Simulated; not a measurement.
The holmium ion Ho2+, configuration [Kr] 4d10 4f11 5s1 5p6 6p1 (not the ground configuration). Calculated with a radial shooting solver on a logarithmic mesh with Libxc functionals: scalar-relativistic Kohn-Sham, PW91, spin-unpolarised, spherical densities, point nucleus.

Normalised radial functions P(r) = r R(r), r in bohr:

r	4p	5s	6p
0.001194	0.0042	0.0555	0.0006
0.001619	0.0070	0.0701	0.0009
0.002211	0.0118	0.0879	0.0016
0.002997	0.0198	0.1077	0.0026
0.004095	0.0334	0.1294	0.0045
0.005594	0.0559	0.1499	0.0075
0.007581	0.0912	0.1639	0.0122
0.01036	0.1476	0.1646	0.0197
0.01404	0.2285	0.1416	0.0304
0.01918	0.3414	0.0828	0.0454
0.02599	0.4712	-0.0134	0.0626
0.03551	0.5888	-0.1387	0.0781
0.04812	0.6149	-0.2418	0.0810
0.06574	0.4449	-0.2491	0.0576
0.08909	0.0235	-0.0939	0.0005
0.1217	-0.5597	0.1918	-0.0766
0.165	-0.9045	0.3795	-0.1175
0.2254	-0.5708	0.2072	-0.0617
0.3079	0.4492	-0.2861	0.0809
0.4172	1.3813	-0.5630	0.1738
0.57	1.5038	-0.1787	0.0848
0.7725	0.9329	0.5781	-0.1384
1.055	0.3354	1.0402	-0.2946
1.43	0.0693	0.8994	-0.2044
1.954	0.0066	0.4591	0.1192
2.648	0.0003	0.1406	0.4566
3.618	0.0000	0.0220	0.5940
4.903	0.0000	0.0016	0.4419
6.699	0.0000	0.0000	0.1858
9.079	0.0000	0.0000	0.0391
12.4	0.0000	0.0000	0.0031

4p: eigenvalue -324.98 eV, 2 radial nodes at r = 0.0903, 0.272 bohr, <r> = 0.550 bohr, 90 % of the charge inside 0.801 bohr. 5s: eigenvalue -72.019 eV, 4 radial nodes at r = 0.0251, 0.0995, 0.260, 0.615 bohr, <r> = 1.26 bohr, 90 % of the charge inside 1.81 bohr. 6p: eigenvalue -12.634 eV, 4 radial nodes at r = 0.0893, 0.261, 0.645, 1.77 bohr, <r> = 3.91 bohr, 90 % of the charge inside 5.59 bohr.

Run time: the calculation behind this took 0.18 s of wall time on one thread (processor not recorded).
